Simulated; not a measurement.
A set of 12 reactions (substitution), with CCSD(T)/CBS values in kJ/mol:

| reaction | ΔE |
| --- | --- |
| `[CH3][AlH][CH2][TeH]` + HI → `[TeH]CI` + `[CH3][AlH2]` | 83.7 |
| `C#C[SiH](C)OC` + `C[SiH2]SS` → `C#CSS[SiH2]C` + `CO[SiH2]C` | 85.7 |
| `C=N[SiH](F)CCl` + `[SiH3][TeH]` → `[SiH3][Te]CCl` + `C=N[SiH2]F` | 42.0 |
| `FCNCF` + `O[SiH3]` → `FCO[SiH3]` + `NCF` | 15.6 |
| `FCOCC(F)F` + NH₃ → `NCOCF` + `FCF` | 28.3 |
| `FCO[SiH2]F` + HI → `F[SiH2]OCI` + H–F | -19.0 |
| `CC1=NCCO1` + `S[SiH2][SeH]` → `CS[SiH2][SeH]` + `C1=NCCO1` | 38.5 |
| `CNCC=S` + `[NH2][InH2]` → `S=C[NH][InH2]` + `CNC` | -54.0 |
| `N=[C](N)[AlH][F]` + HCl → `N=[C](Cl)[AlH][F]` + NH₃ | 12.2 |
| `NC[SeH]` + `C=N` → `C=NC[SeH]` + NH₃ | -28.6 |
| `Oc1ccc2ccccc2c1` + HCl → `Clc1ccc2ccccc2c1` + H₂O | -11.0 |
| `C#CCOC(=O)OC` + H₂Se → `C#C[SeH]` + `COC(=O)OC` | 13.4 |

Isolated molecules relaxed with PBE0-D4/def2-TZVP; ΔE leaves out vibrations. CBS: MP2 limit from def2 TZ/QZ plus the TZ coupled-cluster correction, frozen cores. This one scheme is used for every species. Functionals use def2-TZVPP. B3LYP here is the variant with VWN-RPA as its local correlation; programs differ in this. Elements past krypton have def2 core potentials. For I, In, Se, Te outer-core shells are correlated without core-valence functions, which leaves a few kJ/mol of doubt a bond. Scalar relativity is left out up to krypton. Each species was taken in one conformer, which may not be the lowest. Close contacts that the SMILES don't draw, and that count in the energies: Te···Al 2.86 Å in `[CH3][AlH][CH2][TeH]`.

Question: Give the mean, mean absolute and largest difference (level minus CCSD(T)/CBS, kJ/mol) for: r2SCAN-D4, PBE0-D4, B3LYP-D4, ωB97X-V, PBE, r2SCAN, PBE0, HF/def2-TZVPP, CCSD/def2-TZVPP, CCSD(T)/def2-TZVPP, HF/def2-QZVPP, HF/CBS(def2), MP2/CBS(def2), CCSD/CBS(def2). (An estimate is asked.)

Answer: The calculation gave: 
| level | mean | mean absolute | largest |
| --- | --- | --- | --- |
| r2SCAN-D4 | 1.2 | 7.0 | -17.9 |
| PBE0-D4 | 0.8 | 6.0 | -14.4 |
| B3LYP-D4 | -1.1 | 5.4 | -14.7 |
| ωB97X-V | 3.2 | 6.0 | 23.2 |
| PBE | -1.8 | 6.9 | -18.7 |
| r2SCAN | 1.1 | 7.2 | -18.6 |
| PBE0 | 1.2 | 7.1 | 16.0 |
| HF/def2-TZVPP | 5.6 | 12.7 | 43.3 |
| CCSD/def2-TZVPP | 3.4 | 4.3 | 17.4 |
| CCSD(T)/def2-TZVPP | 1.8 | 2.8 | 11.6 |
| HF/def2-QZVPP | 5.4 | 12.7 | 42.6 |
| HF/CBS(def2) | 5.4 | 12.7 | 42.5 |
| MP2/CBS(def2) | -4.0 | 4.6 | -13.2 |
| CCSD/CBS(def2) | 1.6 | 2.1 | 5.8 |

The largest T1 diagnostic in the set is 0.018, for `S=C[NH][InH2]` (customary mark 0.02).

CCSD(T)/CBS is a level of theory with its own doubt, and the functionals carry their triple-zeta basis error, so these figures describe this set and don't rank the functionals.

Wall-clock times of runs on species here (2 to 19 atoms): PBE0-D4/def2-TZVPP single point (44 runs), 0.15 to 6 s each on 2 to 4 threads, plus one NVIDIA H100 GPU for 6 of the runs; wB97X-V/def2-TZVPP single point (44 runs), 0.4 to 15 s each on 2 to 4 threads, plus one NVIDIA H100 GPU for 6 of the runs; MP2/def2-QZVPP single point (34 runs), 3.5 to 39 s each on 2 to 4 threads, plus one NVIDIA H100 GPU for 5 of the runs; PBE0-D4/def2-TZVP vibrational analysis (32 runs), 0.8 s to 3.6 min each on 2 to 4 threads, plus one NVIDIA H100 GPU for one of the runs. They ran on various AMD EPYC, Arm Neoverse and Intel Xeon processors (where recorded). Some hosts and some GPUs were shared with other jobs. The program was a development build.
